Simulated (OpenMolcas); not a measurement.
Ti2+ with 6 ligands (hydrogen cyanide (N-bound)) in octahedral coordination (Oh). Ligand basis ANO-RCC-VDZP.

```json
{"Program": "OpenMolcas 26.06", "Method": "SS-CASPT2, IPEA 0.25 Eh, imaginary shift 0.1 Eh (closed shells correlated: 3s 3p and the ligand valence shells)", "Basis": "ANO-RCC-VTZP [6s5p3d2f1g]", "Scalar Hamiltonian": "DKH2, point nucleus", "Active space": "2 electrons in 5 orbitals (3d)", "State averaging": "2S+1 = 3 even, 10 roots; 2S+1 = 1 even, 15 roots", "Spin-orbit coupling": "RASSI with atomic mean-field integrals over the reference wave functions"}
```

All ligands move together. At R = 2.12 Å the first state of the same spin is 21620 cm-1, and at R = 2.32 Å it is 11740 cm-1.

A third run gives 14860 cm-1. What distance was it run at?

With a power law R^-n the two known points give n = -ln(11740 / 21620) / ln(2.32 / 2.12) = 6.77. Then R = 2.12 × (21620 / 14860)^(1/6.77) = 2.241 Å. The run was at 2.24 Å, so the estimate is off by +0.001 Å.

Roots that are degenerate in the reference are averaged as groups; the widest CASPT2 spread within a group is 650 cm-1 (the 3-fold group of multiplicity 1 near 23900 cm-1 above the lowest state of its run, R = 2.32). Shifts and gaps below about the spread of the groups concerned are not significant. Over all roots computed the reference weight is 0.56 to 0.57 in R = 2.12, 0.56 to 0.58 in R = 2.24, 0.57 to 0.58 in R = 2.32; a low but even weight reflects the number of correlated electrons. An orbital triplet at a regular site is open to Jahn-Teller coupling, which can distort the site and quench the lowest spin-orbit gaps and is left out. Ligand-to-metal charge-transfer states are missing. With no ligand orbital active B as a rule stays too high, so bands that hang on it stand too high and its fall with covalency is understated. With one d shell and no ligand orbital active, 10Dq can be off by tens of per cent for divalent 3d ions, low with halides held by bare charges and at times high in hosts. No π* orbital is active, which lowers the field, and the bond length is a model value, so 10Dq can be off either way by tens of per cent, and charge-transfer states below the high d-d states are missing. Free-ion shares, where given, are those of the reference states; single-state CASPT2 does not remix them (holds for R = 2.32). No measured value stands beside these numbers; the geometry was imposed, not optimised, and the real ion may take another.

Timing: 3 timed runs behind this (inputs of 19 atoms) took 5.4 to 10 min of wall time each, on one thread of AMD EPYC 9R45 (Zen 5) or Arm Neoverse V1. Launch command: `OMP_NUM_THREADS=1 MOLCAS_MEM=2457 MOLCAS_PROJECT=a pymolcas a.inp > a.log`. The machines were shared with other jobs.
